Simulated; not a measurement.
Program: an electronic-structure code.

Input:

```yaml
crystal:
  periodic: [false, false, false]
  atoms:
    - { symbol: B, position_ang: [-0.03152, 0.261268, 0.392239] }
    - { symbol: O, position_ang: [-0.590569, -0.226735, 1.575322] }
    - { symbol: H, position_ang: [-0.926191, -1.124906, 1.476581] }
    - { symbol: Cl, position_ang: [1.561412, -0.557988, -0.163744] }
    - { symbol: Cl, position_ang: [-1.218791, 0.487102, -1.041115] }
    - { symbol: "N", position_ang: [0.418106, 1.778301, 0.782619] }
    - { symbol: H, position_ang: [0.876478, 2.2331, -0.01052] }
    - { symbol: H, position_ang: [-0.407876, 2.32337, 1.048587] }
    - { symbol: H, position_ang: [1.070951, 1.74889, 1.572033] }
basis:
  gaussian: { orbitals: def2-SVP }
hamiltonian:
  xc: b3lyp
neb:
  order_check: false
  images: 5
  f_tol: 0.05
  max_iterations: 3
  final_atoms:
    - { symbol: B, position_ang: [0.28777308, 0.71254636, -0.40615917] }
    - { symbol: O, position_ang: [-0.21866073, -0.4030395, 2.42339096] }
    - { symbol: H, position_ang: [-1.03090584, -0.61777678, 1.9440774] }
    - { symbol: Cl, position_ang: [1.69596898, -0.25720755, -0.84851335] }
    - { symbol: Cl, position_ang: [-1.34757108, 0.16346719, -0.85398196] }
    - { symbol: "N", position_ang: [0.43663337, 1.92860984, 0.26302753] }
    - { symbol: H, position_ang: [1.34895477, 2.31019676, 0.48683884] }
    - { symbol: H, position_ang: [-0.34122376, 2.55811854, 0.42334593] }
  initial_path: idpp
```

Run as:

```bash
$ dft run input.yaml --threads 2 --pin off --max-ram 3072MiB --backend cpu --events-out ev --progress --plain --runs-dir out
```

Q: Does this input run?

A: The input was rejected before any iteration.

```
Error: invalid value for `neb.final_atoms`: lists 8 atoms but crystal.atoms has 9 — the final endpoint must contain the same atoms in the same order
```

Run time: the B3LYP/def2-SVP path search behind this (9 atoms in its input) lasted 0.02 s of wall time on 2 threads of Arm Neoverse V2. The host was shared, and the program was a development build.
